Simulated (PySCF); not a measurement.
H₆Al₂O₂, singlet, at a GFN2-xTB geometry (such geometries of metal compounds can be far from the true shape).

Here is a job for PySCF.
```python
from pyscf import gto, scf, mcscf, mp
import numpy

mol = gto.Mole()
mol.atom = '''
    Al    1.368493    0.159609   -0.007576
    Al   -1.368493   -0.159609    0.007576
    O    -0.140822    1.207101   -0.006625
    H    -0.251663    2.157210   -0.011840
    H     2.074450    0.249450    1.355866
    H     2.061241    0.232900   -1.378761
    O     0.140822   -1.207101    0.006625
    H     0.251663   -2.157210    0.011840
    H    -2.061241   -0.232900    1.378761
    H    -2.074450   -0.249450   -1.355866
'''
mol.basis = 'sto-3g'
mol.charge = 0
mol.spin = 0
mol.verbose = 3
mol.build()

mf = scf.RHF(mol)
mf.kernel()
mc = mcscf.CASSCF(mf, 3, 2)
mc.fix_spin_(ss=0.0)
noons, natorbs = mcscf.addons.make_natural_orbitals(mp.MP2(mf).run())
mc.kernel(natorbs)
occ = numpy.linalg.eigvalsh(mc.fcisolver.make_rdm1(mc.ci, mc.ncas, mc.nelecas))[::-1]
ss = mc.fcisolver.spin_square(mc.ci, mc.ncas, mc.nelecas)[0]
print('natural occupations', occ.round(4), ' <S^2>', round(ss, 4))
```

Estimate the SCF-reference Mulliken (on the basis functions themselves) charges in atom order that CASSCF(2,3)/STO-3G (PySCF) returns for this input.

Al1 0.97, Al2 0.97, O3 -0.56, H4 0.21, H5 -0.31, H6 -0.31, O7 -0.56, H8 0.21, H9 -0.31, H10 -0.31

What is the computed nuclear repulsion energy (CASSCF(2,3)/STO-3G)?

228.0259 Eh

What is the computed natural occupations of the active orbitals (CASSCF(2,3)/STO-3G)?

2.00, 0.00, 0.00
